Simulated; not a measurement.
A set of 12 reactions (redistribution), with CCSD(T)/CBS values in kJ/mol:

```tsv
reaction	ΔE
`F[SiH](F)C[O][AlH2]` + `CB[SiH3]` → `CB[SiH](F)F` + `[AlH2][O]C[SiH3]`	15.5
`C[O][SnH2][S]C` + `[OH][Zn][SH]` → `C[O][SnH2][OH]` + `C[S][Zn][SH]`	-6.0
`C[O][GeH2][AlH2]` + `SBS` → `[AlH2][GeH3]` + `COB(S)S`	-97.7
`CCB(F)Cl` + `FC(F)(F)O[SiH3]` → `FB(Cl)OC(F)(F)F` + `CC[SiH3]`	1.8
`N[AsH][SiH3]` + `C[O][Mg][OH]` → `CO[AsH][SiH3]` + `[NH2][Mg][OH]`	51.2
`FC([SiH3])[SiH2]Cl` + `O[SiH2]O[SiH2][SiH3]` → `FC([SiH3])[SiH2][SiH3]` + `O[SiH2]O[SiH2]Cl`	-23.1
`C=CS[Si](F)(F)F` + `[SiH3]BCl` → `F[Si](F)(F)BCl` + `C=CS[SiH3]`	5.4
`F[CH]([AlH2])[SiH3]` + `COB([SiH3])Cl` → `CO[B]([AlH2])[SiH3]` + `FC([SiH3])Cl`	183.1
`F[CH]([AlH2])[SiH3]` + `SC[SiH2]S` → `F[CH]([SiH3])[AlH][SH]` + `[SiH3]CS`	-64.3
`[CH3][AlH][C]#N` + `[OH][Na]` → `N#[C][AlH][OH]` + `[CH3][Na]`	-4.5
`CC(=O)OB(F)F` + `B[Si](F)(F)F` → `FB(F)[Si](F)(F)F` + `BOC(C)=O`	-13.2
`FB([SiH3])Br` + `CBCBO` → `OBB(F)[SiH3]` + `CBCBr`	191.3
```

Calculated with an electronic-structure code (gas phase, PBE0-D4/def2-TZVP geometries, no zero-point term in ΔE). CCSD(T)/CBS adds triple-zeta CCSD(T) − MP2 to the extrapolated MP2 energy (def2 sets, frozen cores). This one scheme is used for every species. Functionals use def2-TZVPP. B3LYP here is the variant with VWN-RPA as its local correlation; programs differ in this. def2 core potentials past Kr. For As, Br, Ge, Mg, Na, Sn outer-core shells are correlated without core-valence functions, which leaves a few kJ/mol of doubt a bond. Scalar relativity is left out up to krypton. Each species was taken in one conformer, which may not be the lowest. Close contacts that the SMILES don't draw, and that count in the energies: Br···B 2.47 Å in `CBCBr`.

Task: Give the mean, mean absolute and largest difference (level minus CCSD(T)/CBS, kJ/mol) for: PBE-D4, PBE0-D4, B3LYP-D4, ωB97X-V, B2PLYP, r2SCAN, B3LYP, HF/def2-TZVPP, MP2/def2-TZVPP, SCS-MP2/def2-TZVPP, HF/def2-QZVPP, MP2/def2-QZVPP, SCS-MP2/def2-QZVPP, CCSD/CBS(def2). (Best estimate.)

Result: Computed: 
```
             level  mean  mean absolute  largest
            PBE-D4  -4.3            5.7    -14.4
           PBE0-D4  -1.9            2.6     -7.5
          B3LYP-D4  -2.6            3.2    -13.9
           ωB97X-V  -0.6            1.2     -2.7
            B2PLYP  -1.6            2.9    -12.2
            r2SCAN  -0.3            2.4      7.0
             B3LYP  -2.9            4.3    -14.2
     HF/def2-TZVPP   1.2            5.6     15.8
    MP2/def2-TZVPP   0.7            3.1      9.7
SCS-MP2/def2-TZVPP  -0.1            2.3     -7.0
     HF/def2-QZVPP   1.6            5.4     15.2
    MP2/def2-QZVPP   1.8            2.8     10.6
SCS-MP2/def2-QZVPP   1.0            2.1      5.8
    CCSD/CBS(def2)   0.9            1.3      3.7
```

The largest T1 diagnostic in the set is 0.016, for `[OH][Zn][SH]` (customary mark 0.02).

CCSD(T)/CBS is a level of theory with its own doubt, and the functionals carry their triple-zeta basis error, so these figures describe this set and don't rank the functionals.

Wall times of runs on species here (3 to 14 atoms): PBE-D4/def2-TZVPP single point (47 runs), 0.56 to 7.5 s each on 2 to 4 threads, plus one NVIDIA H100 GPU for 3 of the runs; B3LYP-D4/def2-TZVPP single point (47 runs), 0.65 to 11 s each on 2 to 4 threads, plus one NVIDIA H100 GPU for 3 of the runs; CCSD(T)/def2-QZVPP single point (6 runs), 2.4 to 23 s each on 2 threads, plus one NVIDIA H100 GPU for 5 of the runs; MP2/def2-QZVPP single point (39 runs), 2.5 to 33 s each on 2 to 4 threads, plus one NVIDIA H100 GPU for 6 of the runs; PBE0-D4/def2-TZVP relaxation (47 runs), 3.1 s to 2.6 min each on 2 to 4 threads, plus one NVIDIA H100 GPU for 6 of the runs; PBE0-D4/def2-TZVP vibrational analysis (31 runs), 5.5 s to 13 min each on 2 to 4 threads, plus one NVIDIA H100 GPU for one of the runs. They ran on various AMD EPYC, Arm Neoverse and Intel Xeon processors (where recorded). Some hosts and some GPUs were shared with other jobs. The program was a development build.
